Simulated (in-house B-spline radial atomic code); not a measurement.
**The americium ion Am²⁺: [Xe] 4f14 (5d3/2)3 (5d5/2)6 5f7 6s2 6p6 7s1 (with a hole in an inner shell)**

Level of theory: Dirac-Hartree-Fock, average of the jj configuration, Fermi nucleus of rms radius 5.9048 fm; calculated with a radial B-spline atomic code at the basis-set limit.

Screening seen three ways: the hydrogenic charge with the same mean radius, Z_r = [3n² - l(l+1)]/(2<r>), the one with the same energy, Z_e = n√(-2ε), and Slater's rules. Values are occupation-weighted means over j. An effective charge above Z reflects the relativistic contraction of the inner shells.

```
shell  electrons   ε (eV)  <r> (bohr)     Z_r    Z_e  Slater
   1s          2  -125930     0.01302  115.25  96.21   94.70
   2s          2   -24026     0.05377  111.58  84.05   90.85
   2p          6   -20171     0.05047   99.08  77.01   90.85
   3s          2  -6233.4      0.1401   96.38  64.21   83.75
   3p          6  -5139.9      0.1441   86.75  58.31   83.75
   3d         10  -4053.2       0.133   78.95  51.78   73.85
   4s          2  -1682.5      0.3036   79.05  44.48   67.25
   4p          6  -1314.9      0.3255   70.67  39.32   67.25
   4d         10  -905.17      0.3397   61.82  32.63   55.85
   4f         14  -502.04      0.3335   53.98  24.30   44.45
   5s          2   -410.4      0.6295   59.57  27.46   37.35
   5p          6  -290.08      0.7025   51.96  23.09   37.35
   5d          9  -149.72      0.8252   41.81  16.59   24.20
   6s          2  -80.931       1.387   38.94  14.63   12.15
   6p          6  -48.137       1.675   31.63  11.29   12.15
   5f          7  -28.933       1.213   25.97   7.29   15.90
   7s          1  -18.623       3.455   21.28   8.19    4.20
```

The least bound orbital is 7s1/2 at -18.62 eV, and it is also the most diffuse (<r> = 3.455 bohr). The part-filled 5d shell lies below the filled 6p shell in orbital energy.

For the 1s electron the small component carries 13.7 % of the norm, the zero-frequency Breit interaction raises the level by 572.1 eV, self-energy by 399.4 eV, and vacuum polarisation lowers it by 104.4 eV.

Time and hardware: the calculation behind this took 2.3 s of wall time on one thread (processor not recorded).
